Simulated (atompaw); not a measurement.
**PBE PAW (atompaw) dataset for Ir (Z = 77), scalar-relativistic all-electron reference.**

Input for atompaw 4.2.0.5:

```
Ir 77
GGA-PBE scalarrelativistic loggrid 2001 logderivrange -9 5 351
6 6 5 4 0 0
6 1 0
5 2 8
4 3 13
0 0 0
c
c
c
c
v
v
c
c
c
v
v
c
c
v
v
3
2.10 1.60 1.40 1.70
n
n
y
3.85
n
y
-4.3
n
custom rrkj vanderbiltortho besselshape
4 0 troulliermartins
1.55
0.45
1.90
2.10
2.10
2.10
1.05
1.05
PWSCFOUT
UPFDX 0.0125d0 UPFXMIN -7.d0 UPFZMESH 77.d0
END
```

Command:

```bash
atompaw < Ir.input > Ir.log
```

The program printed (summary file):

```
[... start of the log left out ...]
         rc =    2.1008127586367515
        irc =         1470
   rc_shape =    1.6080006452074498
    rc_vloc =    1.4019952378530021
    rc_core =    1.7103261009854669
   Vloc: Norm-conserving Troullier-Martins with l= 4;e=   0.0000E+00
   Projector type: RRKJ pseudization + Vanderbilt ortho.
   Bessel compensation charge shape zeroed at   1.6080E+00

 Number of basis functions     8
 No.   n  nodes  l      Energy         Cp coeff         Occ
  1    5    4    0   -0.7494719E+01  0.4131556E-01  0.2000000E+01
  2    6    5    0   -0.4680180E+00 -0.7550145E+01  0.2000000E+01
  3    5    3    1   -0.4230522E+01  0.2444626E+00  0.6000000E+01
  4    6    4    1   -0.8584423E-01  0.1511277E+02  0.0000000E+00
  5    5    2    2   -0.6015521E+00  0.6754281E+00  0.8000000E+01
  6  999    3    2    0.3850000E+01  0.6185815E+00  0.0000000E+00
  7    4    0    3   -0.5344030E+01 -0.4575684E+01  0.1300000E+02
  8  999    1    3   -0.4300000E+01 -0.1148145E+03  0.0000000E+00

 Eigenvalues of overlap operator (in the basis of projectors):
    1       -8.10127743E+02
    2        7.35841833E-01
    3        8.76685049E-01
    4        1.54054028E+00
    5        2.11931444E+01
    6        3.39248798E+02
    7        2.56456599E+03
    8        4.67162404E+03

The overlap operator has at least one negative eigenvalue!
It might be not positive definite...
Program is stopping.
This probably means that your projectors are too similar
or that your PAW basis is incomplete.
Advice: try to change your input parameters (f.i. : reference energies).
```

The run stopped because the overlap operator built from these waves and projectors is not positive definite.

The run took about 6.3 s on one core of a shared server CPU.
